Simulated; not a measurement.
All-electron atom: Hs in [Rn] 5f14 6d5 7s2 7f1 (not the ground configuration). Calculated with a radial shooting solver on a logarithmic mesh with Libxc functionals: scalar-relativistic Kohn-Sham, PBE, spin-polarised, spherical densities, finite nucleus; open shells are filled with parallel spins first (spin-orbit coupling, left out, can overturn this in heavy ions); Fermi nuclear charge, rms radius 5.97 fm (estimated from 0.836 A^(1/3) + 0.57 fm).

Normalised radial functions P(r) = r R(r), r in bohr:

| r | 7s down |
|---|---|
| 0.002163 | 0.0584 |
| 0.003176 | 0.0619 |
| 0.004662 | 0.0583 |
| 0.006845 | 0.0426 |
| 0.01005 | 0.0106 |
| 0.01475 | -0.0357 |
| 0.02166 | -0.0790 |
| 0.0318 | -0.0813 |
| 0.04669 | -0.0074 |
| 0.06855 | 0.1020 |
| 0.1006 | 0.0926 |
| 0.1478 | -0.0938 |
| 0.2187 | -0.1374 |
| 0.321 | 0.1479 |
| 0.4713 | 0.1602 |
| 0.692 | -0.2638 |
| 1.016 | -0.2411 |
| 1.492 | 0.3464 |
| 2.19 | 0.7090 |
| 3.215 | 0.5480 |
| 4.72 | 0.2136 |
| 6.929 | 0.0372 |
| 10.17 | 0.0022 |
| 14.94 | 0.0000 |
| 21.93 | 0.0000 |
| 32.19 | 0.0000 |
| 47.27 | 0.0000 |
| 69.39 | 0.0000 |

7s down: eigenvalue -12.927 eV, 6 radial nodes at r = 0.0111, 0.0479, 0.124, 0.269, 0.550, 1.21 bohr, <r> = 2.68 bohr, 90 % of the charge inside 3.90 bohr.

Empty levels of this run are not shown, since the potential may be unsettled where no density lies.

The calculation behind this needed 0.96 s on one thread of Arm Neoverse N1. The host was shared with other jobs.
